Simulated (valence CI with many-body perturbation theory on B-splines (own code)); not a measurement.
## E1 line list for Hs103+

Method: configuration interaction combined with many-body perturbation theory (CI+MBPT): three valence electrons over a frozen Dirac-Fock core [He], radial functions for each j: 11 s, 11 p, 10 d, 8 f, 5 g, 2 h, with the one-electron correlation potential Σ1, the two-electron term Σ2, the three-electron term Σ3, Breit, model QED; selected CI, second order for the rest, scaled by the run's own slope (own B-spline code, finite nucleus).

The last digits are not significant, and no measured levels were compared; by estimate large intervals hold to a few tenths of a per cent, small ones and those within an open d or f shell to about a per cent.

Lines 101 to 150 of 589 in falling wavelength, among levels below 43376 eV, chosen from the strongest by gf and those to the six lowest levels. Wavelengths and rates use the calculated energies. Electric multipoles are in the length gauge with retardation, E1 and E2 with the static RPA response of the core. Weak lines are less certain than strong ones. Lines between different terms over intervals too small for the method are left out, as are lines whose strength nearly cancels.

Levels are named by their leading jj configuration (3d3/2^4 stands for four electrons in 3d with j = 3/2), which in mixed levels can hold well under half, so a name can repeat and another be missing. Letters in brackets count levels of one name in rising energy.

```
λ vac (Å)                          Upper                          Lower   A (s⁻¹)  log gf  Branch %
    4.422  (2p1/2 2p3/2 3d3/2) J=1/2 [b]  (2p1/2 2p3/2 3p1/2) J=3/2 [b]  4.16e+13   -0.61       0.4
    4.368     (2s 2p3/2 3d3/2) J=5/2 [a]     (2s 2p3/2 3p1/2) J=3/2 [a]  2.98e+13   -0.29       0.3
    4.356     (2s 2p3/2 3d3/2) J=5/2 [a]         (2s 2p3/2 3p1/2) J=5/2  3.42e+13   -0.23       0.4
    4.354     (2s 2p3/2 3d3/2) J=3/2 [b]     (2s 2p3/2 3p1/2) J=3/2 [b]  2.74e+13   -0.51       0.3
    4.353     (2s 2p3/2 3d3/2) J=3/2 [b]         (2s 2p3/2 3p1/2) J=1/2  3.48e+13   -0.40       0.3
    4.352             (2s^2 3d3/2) J=3/2             (2s^2 3p1/2) J=1/2  6.20e+13   -0.15       0.6
    4.349          (2p1/2^2 3d3/2) J=3/2          (2p1/2^2 3p1/2) J=1/2  6.51e+13   -0.13       4.1
    4.348     (2s 2p3/2 3d3/2) J=5/2 [b]     (2s 2p3/2 3p1/2) J=3/2 [b]  6.42e+13    0.04       0.7
    4.348     (2s 2p3/2 3d3/2) J=3/2 [a]     (2s 2p3/2 3p1/2) J=3/2 [a]  5.16e+13   -0.23       0.5
    4.343         (2s 2p3/2 3d3/2) J=7/2         (2s 2p3/2 3p1/2) J=5/2  6.40e+13    0.16       0.7
    4.342  (2p1/2 2p3/2 3p3/2) J=3/2 [a]     (2p1/2 2p3/2 3s) J=3/2 [b]  5.40e+13   -0.21       3.0
    4.341  (2p1/2 2p3/2 3p3/2) J=1/2 [a]         (2p1/2 2p3/2 3s) J=1/2  2.84e+13   -0.79       1.5
    4.340     (2s 2p1/2 3p3/2) J=3/2 [b]        (2s 2p1/2 3s) J=1/2 [b]  4.73e+13   -0.27       4.1
    4.337     (2s 2p3/2 3d3/2) J=3/2 [a]         (2s 2p3/2 3p1/2) J=5/2  1.34e+13   -0.82       0.1
    4.333  (2p1/2 2p3/2 3d3/2) J=5/2 [a]      (2p1/2 2p3/2 3p1/2) J=5/2  1.76e+13   -0.53       1.1
    4.332         (2s 2p1/2 3p3/2) J=1/2        (2s 2p1/2 3s) J=1/2 [b]  7.02e+13   -0.40       3.6
    4.330     (2s 2p1/2 3d3/2) J=3/2 [a]     (2s 2p1/2 3p1/2) J=1/2 [a]  6.20e+13   -0.16       2.2
    4.327     (2s 2p3/2 3p3/2) J=3/2 [a]        (2s 2p3/2 3s) J=3/2 [a]  7.08e+13   -0.10       5.6
    4.326  (2p1/2 2p3/2 3d3/2) J=5/2 [a]  (2p1/2 2p3/2 3p1/2) J=3/2 [a]  4.82e+13   -0.09       2.9
    4.325     (2s 2p3/2 3d3/2) J=1/2 [a]     (2s 2p3/2 3p1/2) J=3/2 [a]  6.65e+13   -0.43       0.7
    4.324  (2p1/2 2p3/2 3p3/2) J=1/2 [a]             (2p1/2^2 4s) J=1/2  2.55e+13   -0.84       1.3
    4.322         (2s 2p1/2 3d3/2) J=5/2         (2s 2p1/2 3p1/2) J=3/2  6.54e+13    0.04       4.4
    4.320      (2p1/2 2p3/2 3p3/2) J=7/2         (2p1/2 2p3/2 3s) J=5/2  9.11e+13    0.31       5.0
    4.319     (2s 2p3/2 3d3/2) J=1/2 [b]         (2s 2p3/2 3p1/2) J=1/2  5.64e+13   -0.50       0.5
    4.319  (2p1/2 2p3/2 3d3/2) J=3/2 [a]  (2p1/2 2p3/2 3p1/2) J=3/2 [a]  2.35e+13   -0.58       0.6
    4.315  (2p1/2 2p3/2 3d3/2) J=3/2 [a]      (2p1/2 2p3/2 3p1/2) J=1/2  3.68e+13   -0.39       0.9
    4.314      (2p1/2 2p3/2 3d3/2) J=7/2      (2p1/2 2p3/2 3p1/2) J=5/2  6.65e+13    0.17       5.6
    4.313  (2p1/2 2p3/2 3p3/2) J=5/2 [a]     (2p1/2 2p3/2 3s) J=3/2 [a]  8.91e+13    0.17       4.5
    4.309     (2s 2p3/2 3p3/2) J=5/2 [b]        (2s 2p3/2 3s) J=3/2 [b]  8.45e+13    0.15       4.8
    4.291     (2s 2p1/2 3d3/2) J=3/2 [b]         (2s 2p1/2 3p1/2) J=3/2  2.85e+13   -0.50       0.3
    4.291  (2p1/2 2p3/2 3d3/2) J=1/2 [a]      (2p1/2 2p3/2 3p1/2) J=1/2  6.00e+13   -0.48       2.0
    4.288          (2p1/2^2 3p3/2) J=3/2             (2p1/2^2 3s) J=1/2  9.26e+13    0.01       7.1
    4.282  (2p1/2 2p3/2 3d3/2) J=5/2 [b]      (2p1/2 2p3/2 3p1/2) J=5/2  1.84e+13   -0.52       0.2
    4.281     (2s 2p3/2 3p3/2) J=5/2 [a]        (2s 2p3/2 3s) J=3/2 [a]  3.88e+13   -0.19       3.4
    4.278         (2s 2p3/2 3p3/2) J=7/2            (2s 2p3/2 3s) J=5/2  9.48e+13    0.32      70.9
    4.273  (2p1/2 2p3/2 3d3/2) J=3/2 [b]      (2p1/2 2p3/2 3p1/2) J=5/2  1.41e+13   -0.81       0.1
    4.268  (2p1/2 2p3/2 3p3/2) J=3/2 [b]     (2p1/2 2p3/2 3s) J=3/2 [b]  1.72e+13   -0.73       0.9
    4.266  (2p1/2 2p3/2 3d3/2) J=3/2 [b]  (2p1/2 2p3/2 3p1/2) J=3/2 [a]  1.41e+13   -0.81       0.1
    4.264     (2s 2p3/2 3p3/2) J=1/2 [a]        (2s 2p3/2 3s) J=3/2 [a]  7.72e+13   -0.38       3.7
    4.264  (2p1/2 2p3/2 3p3/2) J=3/2 [b]         (2p1/2 2p3/2 3s) J=1/2  1.84e+13   -0.70       0.9
    4.263  (2p1/2 2p3/2 3p3/2) J=5/2 [b]     (2p1/2 2p3/2 3s) J=3/2 [b]  4.66e+13   -0.12       2.5
    4.259     (2s 2p3/2 3p3/2) J=3/2 [b]        (2s 2p3/2 3s) J=3/2 [b]  4.33e+13   -0.33       2.6
    4.253     (2s 2p1/2 3p3/2) J=3/2 [a]        (2s 2p1/2 3s) J=1/2 [a]  8.71e+13   -0.02      16.2
    4.251         (2s 2p1/2 5p1/2) J=3/2     (2s 2p1/2 4d3/2) J=3/2 [b]  1.82e+13   -0.71       1.2
    4.250             (2s^2 3p3/2) J=3/2                (2s^2 3s) J=1/2  9.66e+13    0.02      58.5
    4.249         (2s 2p1/2 3p3/2) J=5/2            (2s 2p1/2 3s) J=3/2  9.65e+13    0.20      68.8
    4.248  (2p1/2 2p3/2 3p3/2) J=3/2 [b]             (2p1/2^2 4s) J=1/2  1.58e+13   -0.77       0.8
    4.247     (2s 2p3/2 3p3/2) J=3/2 [a]            (2s 2p3/2 3s) J=5/2  1.94e+13   -0.68       1.5
    4.245          (2p1/2^2 5p1/2) J=1/2          (2p1/2^2 4d3/2) J=3/2  8.43e+13   -0.34       5.0
    4.242     (2s 2p1/2 5p1/2) J=1/2 [a]     (2s 2p1/2 4d3/2) J=3/2 [a]  8.39e+13   -0.34       8.4
```

Q: How does gf follow from A for the line at 4.253 Å?

A: gf = 1.4992 × (2J+1)_upper × A / σ², with σ = 23512535 cm⁻¹ and 2J+1 = 4: gf = 0.945.

Time and hardware: the calculation behind this took 88 s of wall time on one thread of Arm Neoverse V1. The host was shared with other jobs, which can slow a run.
